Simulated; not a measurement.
Ho5+, configuration [Kr] 4d10 4f9 5s2 5p5. Method: scalar-relativistic Kohn-Sham, BLYP, spin-polarised, spherical densities, finite nucleus; open shells are filled with parallel spins first (spin-orbit coupling, left out, can overturn this in heavy ions); Fermi nuclear charge, rms radius 5.2022 fm; computed with a radial shooting solver on a logarithmic mesh with Libxc functionals.

Unscreened Slater integrals over Kohn-Sham orbitals (cm^-1). They are taken over the spin-up orbitals.

F0(4f,4f): 277340
F2(4f,4f): 133070
F4(4f,4f): 83722
F6(4f,4f): 60295
F0(4f,5p): 173620
F2(4f,5p): 59562
G2(4f,5p): 28515
G4(4f,5p): 22738
F0(4f,5s): 191780
G3(4f,5s): 33630
F0(5p,5p): 144380
F2(5p,5p): 78488
F0(5p,5s): 152880
G1(5p,5s): 103230
F0(5s,5s): 163660

Derived for the open shells (J is the average intra-shell exchange parameter used in DFT+U). 4f: F4/F2 = 0.629, F6/F2 = 0.453, J = (286 F2 + 195 F4 + 250 F6)/6435 = 10790 cm^-1. 5p: J = F2/5 = 15700 cm^-1.

The run behind this took 0.27 s (wall time) on one thread (processor not recorded).
